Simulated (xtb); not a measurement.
Input for xtb:
```
$ xtb mol.xyz --gfn 2 --uhf 1 --opt --json

# file mol.xyz
7

O     -0.91062362    -0.47326891    -1.24438913
P      0.14780218    -0.03668074     0.14754472
O     -1.15552048     0.29963893     1.01317351
O      0.76945384     1.17234971    -0.57727108
O      1.18685951    -1.19379241     0.34230240
H      0.35448579     1.82868357    -0.69377584
H      1.80868922    -1.35210612    -0.22632785
```

Question: Estimate the dipole moment that GFN2-xTB in xtb returns for this input.

Answer: 3.85 D

Question: Estimate the total energy at the end of the optimisation that GFN2-xTB returns for this input.

Answer: -19.845167 Ha
